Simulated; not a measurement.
All-electron atom: the vanadium ion V+ in [Ne] 3s2 3p4 3d4 4p2 (not the ground configuration). Calculated with a radial shooting solver on a logarithmic mesh with Libxc functionals: non-relativistic Kohn-Sham, PBE, spin-polarised, spherical densities, point nucleus; open shells are filled with parallel spins first.

Unscreened Slater integrals over Kohn-Sham orbitals (eV). They are taken over the spin-up orbitals. Empty in this configuration: 4s.

integral     value
F0(4p,4p)   7.5576
F2(4p,4p)   4.0243
F0(4p,3d)   9.6420
F2(4p,3d)   2.3024
G1(4p,3d)  0.91511
G3(4p,3d)  0.79565
F0(4p,3p)   9.7951
F2(4p,3p)   1.9464
G0(4p,3p)  0.48269
G2(4p,3p)  0.56412
F0(4p,3s)   9.8342
G1(4p,3s)  0.56599
F0(4p,4s)   8.1414
G1(4p,4s)   5.3953
F0(3d,3d)   21.448
F2(3d,3d)   10.117
F4(3d,3d)   6.3348
F0(3d,3p)   22.962
F2(3d,3p)   11.020
G1(3d,3p)   13.673
G3(3d,3p)   8.3315
F0(3d,3s)   23.472
G2(3d,3s)   10.438
F0(3d,4s)   11.152
G2(3d,4s)   1.3475
F0(3p,3p)   24.873
F2(3p,3p)   12.534
F0(3p,3s)   25.458
G1(3p,3s)   16.948
F0(3p,4s)   11.374
G1(3p,4s)  0.79035
F0(3s,3s)   26.098
F0(3s,4s)   11.430
G0(3s,4s)  0.56759
F0(4s,4s)   8.9261

Derived for the open shells (J is the average intra-shell exchange parameter used in DFT+U). 3p: J = F2/5 = 2.507 eV; in LS coupling 1D lies 6 F2/25 = 3.008 eV above 3P. 3d: Racah B = F2/49 - 5 F4/441 = 0.1346 eV, C = 35 F4/441 = 0.5028 eV, C/B = 3.73, F4/F2 = 0.626, J = (F2 + F4)/14 = 1.175 eV. 4p: J = F2/5 = 0.8049 eV; in LS coupling 1D lies 6 F2/25 = 0.9658 eV above 3P.

The calculation behind this took 0.15 s of wall time on one thread (processor not recorded).
